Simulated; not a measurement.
Results of a calculation; reference values are marked as such.
Task: The fermium ion Fm10+ is in [Hg] 5f6 6p4. Level of theory: scalar-relativistic Kohn-Sham, PBE, spin-polarised, spherical densities, finite nucleus; Fermi nuclear charge, rms radius of each element as measured or else 0.836 A^(1/3) + 0.57 fm (a radial shooting solver on a logarithmic mesh with Libxc functionals). Open shells are filled with parallel spins first. One electron is removed from 5f, 6s, 5d, 6p in turn, with full relaxation. Which removal costs least, and what does each cost?

Result: 6p 170.84 eV; 5f 180.16 eV; 6s 217.49 eV; 5d 316.11 eV. The 6p electron leaves first.

Timing: 5 timed runs behind this took 0.32 to 0.35 s of wall time each (median 0.34 s), on one thread (processor not recorded).
